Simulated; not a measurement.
Calculated with an electronic-structure code (gas phase, PBE0-D4/def2-TZVP geometries, no zero-point term in ΔE). CCSD(T)/CBS adds triple-zeta CCSD(T) − MP2 to the extrapolated MP2 energy (def2 sets, frozen cores). This one scheme is used for every species. Functionals use def2-TZVPP. B3LYP here is the variant with VWN-RPA as its local correlation; programs differ in this. For Ga, Ge outer-core shells are correlated without core-valence functions, which leaves a few kJ/mol of doubt a bond. Scalar relativity is left out up to krypton. Each species was taken in one conformer, which may not be the lowest.

Consider the substitution at a C–Ga bond: `[GaH2][CH2][GeH3]` + `BO` → `BO[CH2][GeH3]` + `[GaH3]`.

`[GaH2][CH2][GeH3]`:

Z-matrix (Å, degrees):
```
C
Ge 1 1.959
Ga 1 1.962 2 112.4
H 1 1.093 2 107.1 3 -121.7
H 1 1.093 2 107.1 3 121.6
H 2 1.540 1 111.0 3 -179.9
H 2 1.541 1 110.3 3 59.8
H 2 1.541 1 110.3 3 -59.6
H 3 1.571 1 119.8 2 89.4
H 3 1.571 1 119.8 2 -89.0
```

`BO`:

Z-matrix (Å, degrees):
```
B
O 1 1.348
H 1 1.196 2 116.8
H 1 1.202 2 120.7 3 -180.0
H 2 0.961 1 113.5 3 180.0
```

`BO[CH2][GeH3]`:

Cartesian coordinates in Å:
```
B 1.853 -0.545 0.853
O 1.033 -0.585 -0.207
C 0.188 0.502 -0.553
Ge -1.705 -0.012 -0.334
H 1.905 0.441 1.540
H 2.510 -1.523 1.061
H 0.413 1.378 0.063
H 0.376 0.759 -1.598
H -2.020 -1.225 -1.221
H -2.594 1.176 -0.743
H -1.959 -0.366 1.139
```

`[GaH3]`:

Z-matrix (Å, degrees):
```
Ga
H 1 1.568
H 1 1.568 2 120.0
H 1 1.568 2 120.0 3 -179.9
```

```
         level  ΔE (kJ/mol)
         B3LYP         93.9
 HF/def2-QZVPP         91.5
 MP2/CBS(def2)        122.8
CCSD/CBS(def2)        111.3
```

What does CCSD(T)/CBS give? (Best estimate.)

The program gave: +112.4 kJ/mol. The listed levels differ from it by -18.5, -20.9, 10.4, -1.1 kJ/mol.

Largest T1 diagnostic among the species: 0.014.

From PBE to PBE0 (25 % exact exchange), in def2-TZVPP and without D4, ΔE moves by +4.2 kJ/mol. In def2-TZVPP, CCSD(T) changes the Hartree–Fock value by +15.0 kJ/mol (the triples alone add +1.1 kJ/mol) and MP2 changes it by +25.4 kJ/mol.

CCSD(T)/CBS has its own doubt, a few kJ/mol and more with outer-core shells, so smaller differences from it don't rank the levels.

Wall-clock times of runs on species here (4 to 11 atoms): PBE0-D4/def2-TZVPP single point (4 runs), 0.65 to 3.4 s each on 2 to 4 threads; PBE0-D4/def2-TZVP relaxation (4 runs), 2.3 to 24 s each on 2 to 4 threads; PBE0-D4/def2-TZVP vibrational analysis (3 runs), 13 to 45 s each on 2 to 4 threads; CCSD(T)/def2-TZVPP single point (4 runs), 2.5 s to 2.9 min each on 2 to 4 threads; MP2/def2-QZVPP single point (2 runs), 7.5 to 35 s each on 4 threads; CCSD(T)/def2-QZVPP single point (2 runs), 29 to 37 s each on 2 threads. They ran on AMD EPYC 9R45 or Arm Neoverse V1 (where recorded). Some hosts were shared with other jobs. The program was a development build.
